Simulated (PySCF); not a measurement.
# Two-photon absorption: `InChI=1S/C8H9F/c1-2-3-4-5-6-7-8-9/h2-8H,1H2/b4-3+,6-5+,8-7+`

Geometry (Å), atoms numbered from 1 in this order:
```xyz
18

C     2.238   -4.017    0.527
C     2.010   -2.712    0.301
C     0.736   -2.057    0.489
C     0.516   -0.741    0.257
C    -0.749   -0.082    0.440
C    -0.964    1.234    0.204
C    -2.233    1.894    0.385
C    -2.418    3.198    0.142
F    -3.595    3.786    0.313
H     1.441   -4.679    0.879
H     3.223   -4.461    0.368
H     2.835   -2.080   -0.051
H    -0.096   -2.678    0.841
H     1.351   -0.123   -0.096
H    -1.585   -0.699    0.793
H    -0.126    1.847   -0.148
H    -3.089    1.309    0.736
H    -1.643    3.886   -0.211
```

Computed, not measured: PySCF, TDDFT CAM-B3LYP/aug-cc-pVDZ excited states, vertical, gas phase. Geometry: PBE0-D3(BJ)/def2-SVP.

Task: Give the one- and two-photon strengths of the lowest singlets.

Result: δ for parallel linear polarisation; σ at the peak of a Lorentzian of half width 0.1 eV, single beam; Ω is circular over linear.
```csv
state,E (eV),f,photon λ (nm),δ (au),σ (GM),Ω,main
S1,4.23,1.559,587,225,1.47,0.60,HOMO→LUMO 0.98
S2,5.17,0.000,479,23.1,0.23,1.50,HOMO→LUMO+1 0.88
S3,5.27,0.000,471,84.8,0.86,1.50,"HOMO→LUMO+2 0.77, HOMO→LUMO+3 0.09"
S4,5.60,0.011,443,63,0.72,1.50,HOMO→LUMO+3 0.77
S5,5.75,0.001,431,37400,453.66,0.66,"HOMO−1→LUMO 0.49, HOMO→LUMO+6 0.44"
S6,5.83,0.001,425,153,1.90,1.50,HOMO→LUMO+4 0.82
```

Among these, the strongest one-photon state is S1, the strongest two-photon state S5, with a dipole change of 0.2 D (relaxed, norm of the difference vector).

Timing: the PySCF run behind this (18 atoms in its input) took 98 s of wall time on one thread of Arm Neoverse V1. The host was shared with other jobs, which can slow a run.
